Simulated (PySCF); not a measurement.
Isomers of C2H5NSi. All species are isolated molecules in the gas phase. One relaxed conformer stands for each flexible species; it need not be the lowest. Strings in code marks are SMILES.

The four lowest singlet excitations (Tamm–Dancoff). The numbers are results of PBE-D3(BJ)/def2-TZVP // B3LYP-D3(BJ)/def2-TZVP (PySCF), not measurements. Excitations are Tamm–Dancoff values on a coarser integration grid. The basis has no diffuse functions, so Rydberg states are missing or too high.

```
state  energy (eV)  wavelength (nm)  oscillator strength
-----  -----------  ---------------  -------------------
S1            2.71              458                0.040
S2            4.47              277                0.037
S3            4.95              250                0.146
S4            5.39              230                0.001
```

Task: Name which member gives these states.
A) `C=CN=[SiH2]` (C–C–N–Si torsion 55°)
B) `C1=[SiH]CN1`
C) `C#C[SiH2]N`
D) `C=NC=[SiH2]` (C–N–C–Si torsion 180°)

Result: A, `C=CN=[SiH2]` (C–C–N–Si torsion 55°)
